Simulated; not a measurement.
A made-up structure of C$_{2}$HOSi, doublet:

```
5
angstrom
C -0.2829 0.4714 -0.1442
Si -1.6404 -0.5835 -0.7684
C 0.6527 -0.3444 0.3174
O -0.0851 -0.0497 -1.4394
H -0.1683 1.5500 -0.1113
```

It is relaxed with PBE-D4/def2-SVP and then PBE0-D4/def2-TZVP. Atoms count as bonded within 1.22 times the sum of their covalent radii (H–H: 0.88 Å). The end point is not checked to be a true minimum.

Task: Does its bonding change? (Judge from chemistry; the calculation decides.)

Result: The calculation gives: Yes. Formed: Si2–C3; broken: none.

Where it ends: The first stage lowers the energy by 2.70 eV in 15 steps. It ends as C₂HOSi ([C]1[CH]2[O][Si]12):
C1  (-0.004, 0.615, -0.290)
Si2  (-1.257, -0.999, -0.703)
C3  (0.092, -0.473, 0.513)
O4  (-0.371, 0.217, -1.574)
H5  (0.016, 1.685, -0.092)
(Å)

Labels in which every atom is bracketed show which atoms are joined, not bond orders.

For scale, one of the runs: PBE0-D4/def2-TZVP relaxation, 136 basis functions, launched by `dft run in.yaml --threads 2 --pin off --events-out ev --progress --plain --max-ram 4352MiB`. Hardware: 2 CPU threads of an Intel Xeon 6975P-C, shared host. Wall time about 31 s.
